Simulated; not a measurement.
**Molecular dynamics of BClF₂H₂O**

Input file:

```yaml
crystal:
  periodic: [false, false, false]
  atoms:
    - { symbol: B, position_ang: [0.001653, 0.140054, 0.126488] }
    - { symbol: O, position_ang: [0.010936, -0.090596, 1.604052] }
    - { symbol: H, position_ang: [-0.872345, -0.397566, 1.895033] }
    - { symbol: F, position_ang: [1.146069, -0.146173, -0.491055] }
    - { symbol: F, position_ang: [-1.170836, -0.111528, -0.473986] }
    - { symbol: Cl, position_ang: [0.074838, 2.307411, 0.5948] }
    - { symbol: H, position_ang: [0.049885, 1.183098, 1.639167] }
basis:
  gaussian: { orbitals: def2-SVP }
hamiltonian:
  xc: pbe
  dispersion: d4
md:
  timestep: 0.5
  n_steps: 200
  ensemble: nve
  temperature: 300.0
  initial_velocities: maxwell_boltzmann
  seed: 9604
```

Run as:

```bash
$ dft run input.yaml --threads 2 --pin off --max-ram 3072MiB --backend cpu --events-out ev --progress --plain --runs-dir out
```

It starts at the highest image of a converged band, a first-order saddle point between two minima.

Output, in part (step lines, the closing report, with atoms numbered from 0):

```
md step     0: t =     0.00 fs  T =   300.0 K  F+E_penalty+E_count = -20692.94055050 eV  E_kin = 0.193890 eV  conserved = -20692.74666050 eV  (25 SCF iters)
[... lines left out ...]
Total energy: -20693.27714156 eV, -760.4639085452 hartree
Atom 0 at    -0.081321    -0.526624     0.216891 Å, force     0.950880    -0.003558     0.310314 eV/Å
Atom 1 at     0.065541    -1.007678     1.489350 Å, force    -1.296689    -0.193784    -0.160104 eV/Å
Atom 2 at    -0.768433    -1.343404     1.873301 Å, force     0.079406     0.225755     0.060418 eV/Å
Atom 3 at     1.105147    -0.369014    -0.356665 Å, force     0.230247     0.375432    -0.804037 eV/Å
Atom 4 at    -1.178262    -0.221874    -0.488987 Å, force     0.048494    -0.316656     0.594500 eV/Å
Atom 5 at     0.071512     3.074420     0.561488 Å, force    -0.577657    -0.094209    -0.514317 eV/Å
Atom 6 at     0.997302     3.139572     1.433289 Å, force     0.565318     0.007021     0.513225 eV/Å
Dipole moment:    -0.155073    -0.070697     0.449431 e Å
```

The steps, from the saved trajectory:

```csv
time (fs),T (K),potential energy less start (eV),conserved less start (meV/atom)
0,300,0.000,0.00
3,263,0.024,0.01
6,199,0.066,0.01
9,151,0.097,0.02
12,128,0.111,0.02
15,126,0.112,0.01
18,128,0.111,0.01
21,128,0.111,0.02
24,175,0.081,0.02
27,280,0.013,0.01
30,411,-0.071,0.02
33,572,-0.176,-0.01
36,675,-0.242,0.02
39,785,-0.313,-0.01
42,842,-0.350,0.02
45,907,-0.392,-0.01
48,916,-0.398,0.01
51,933,-0.409,-0.02
54,879,-0.374,0.01
57,826,-0.340,0.01
60,799,-0.322,0.02
63,852,-0.357,0.00
66,915,-0.398,0.00
69,960,-0.426,0.00
72,976,-0.437,0.01
75,988,-0.444,0.01
78,1024,-0.468,0.00
81,1038,-0.477,0.01
84,1036,-0.476,-0.01
87,967,-0.431,0.01
90,890,-0.381,-0.01
93,797,-0.321,0.03
96,797,-0.321,0.00
99,807,-0.327,0.02
```

All steps were run. The conserved energy stayed within 0.032 meV per atom of its start (net change 0.014 meV per atom), so the integration is sound. The kinetic energy rose, since the run started high on the potential surface and went downhill. It ends in pieces (BF2HO + ClH), so much of that is their flight and rotation, not heat. A run of 0.1 ps of so small a system gives no equilibrium averages. The orbitals stay closed-shell, which can raise the energy where a bond breaks towards radicals; this wasn't checked here.

Between its relaxed ends the band would form B1–Cl6, O2–H7 and break Cl6–H7. These pairs go: B1–Cl6 2.22 → 3.62 Å, O2–H7 1.27 → 4.25 Å, Cl6–H7 1.53 → 1.27 Å. In the last frame they stand as before the step (other bonds may differ from the relaxed reactants and products). It ends as BF2HO + ClH. Pairs count as bonded within 1.25 times the sum of covalent radii (0.12 Å more for H–H).

Last frame:

```xyz
7
Properties=species:S:1:pos:R:3
B -0.081 -0.527 0.217
O 0.066 -1.008 1.489
H -0.768 -1.343 1.873
F 1.105 -0.369 -0.357
F -1.178 -0.222 -0.489
Cl 0.071 3.074 0.561
H 0.997 3.140 1.433
```

The run took 3.3 min on 2 threads of Arm Neoverse V2 (shared host), peak memory 0.11 GiB.
